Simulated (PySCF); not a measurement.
NICS in isomers of C5H6NPS.

Definitions: NICS(0) = −σiso at the ring centroid; NICS(1) = −σiso and NICS(1)zz = −σzz at ±1 Å along the ring normal z. Level: GIAO PBE0/pcSseg-1 (PySCF, non-relativistic, gas phase) on the GFN2-xTB geometries, one conformer each. Atom numbers follow the mapped SMILES.

Task: Order these rings by mean NICS(1)zz, lowest (most negative) first (ppm).
A. ring C3–N4–C5–C6–C7–P8 in `[CH3:1][S:2][c:3]1[n:4][cH:5][cH:6][cH:7][p:8]1`
B. ring C3–C4–N5–C6–P7–C8 in `[CH3:1][S:2][c:3]1[cH:4][n:5][cH:6][p:7][cH:8]1`
C. ring C3–C4–C5–P6–C7–N8 in `[CH3:1][S:2][c:3]1[cH:4][cH:5][p:6][cH:7][n:8]1`
D. ring C3–C4–C5–C6–C7–N8 in `[S:1]=[PH2:2][c:3]1[cH:4][cH:5][cH:6][cH:7][n:8]1`

Result: D (-28.5), B (-23.9), C (-22.2), A (-20.7).

```tsv
SMILES	ring	NICS(0)	NICS(1)	NICS(1)zz	HOMA	rms pucker (Å)	ring atoms with four or more neighbours
S=[PH2]c1ccccn1	6-membered ring with N; formal bonds all aromatic	-7.2	-11.4	-28.5	0.99	0.00	0
CSc1cncpc1	6-membered ring with N and P; formal bonds all aromatic	-5.8	-9.9	-23.9	0.91	0.00	0
CSc1ccpcn1	6-membered ring with N and P; formal bonds all aromatic	-5.3	-9.4	-22.2	0.88	0.00	0
CSc1ncccp1	6-membered ring with N and P; formal bonds all aromatic	-4.6	-8.8	-20.7	0.86	0.00	0
```

NICS(0) gives the same order. The isotropic NICS(1) gives the same order. Over the 4 rings with a HOMA value its correlation coefficient with NICS(1)zz is -1.00. HOMA uses Krygowski's 1993 parameters. NICS(1) and NICS(1)zz are means over the two faces.

Time and hardware: 4 timed runs behind this (PBE0/pcSseg-1 NMR shielding; inputs of 14 atoms) took 24 to 38 s of wall time each, on one thread of Arm Neoverse V1 or Arm Neoverse V2 (where recorded). Some hosts were shared, so the times are rough.
